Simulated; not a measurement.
Consider the redistribution: `CO[Si](C)(O)Br` + `[SiH3]OB(Cl)Cl` → `C[Si](O)(Br)O[SiH3]` + `COB(Cl)Cl`.

Program: an electronic-structure code. Geometries: PBE0-D4/def2-TZVP. ΔE: electronic, gas phase. CBS: MP2 limit from def2 TZ/QZ plus the TZ coupled-cluster correction, frozen cores. DFT in def2-TZVPP. B3LYP here is the variant with VWN-RPA as its local correlation; programs differ in this. For Br outer-core shells are correlated without core-valence functions, which leaves a few kJ/mol of doubt a bond. Scalar relativity is left out up to krypton. One conformer a species, not always the lowest.

Q: Is it downhill or uphill in electronic energy at CCSD(T)/CBS, and by how much? (Estimate.)

A: Computed: Downhill: ΔE = -20.9 kJ/mol.

Q: What do these levels give: B3LYP-D4, PBE0, SCS-MP2/def2-TZVPP, CCSD(T)/def2-TZVPP, MP2/def2-QZVPP, SCS-MP2/def2-QZVPP? (Estimate.)

A: Computed: B3LYP-D4 -20.5, PBE0 -20.3, SCS-MP2/def2-TZVPP -20.5, CCSD(T)/def2-TZVPP -20.3, MP2/def2-QZVPP -20.9, SCS-MP2/def2-QZVPP -21.0 kJ/mol.

Largest T1 diagnostic among the species: 0.012.

Wall times of runs on species here: PBE0-D4/def2-TZVP vibrational analysis (2 runs), 1.7 to 2.5 min each. They ran on 2 to 4 threads of Arm Neoverse V2 (where recorded). Some shared hosts; development build.
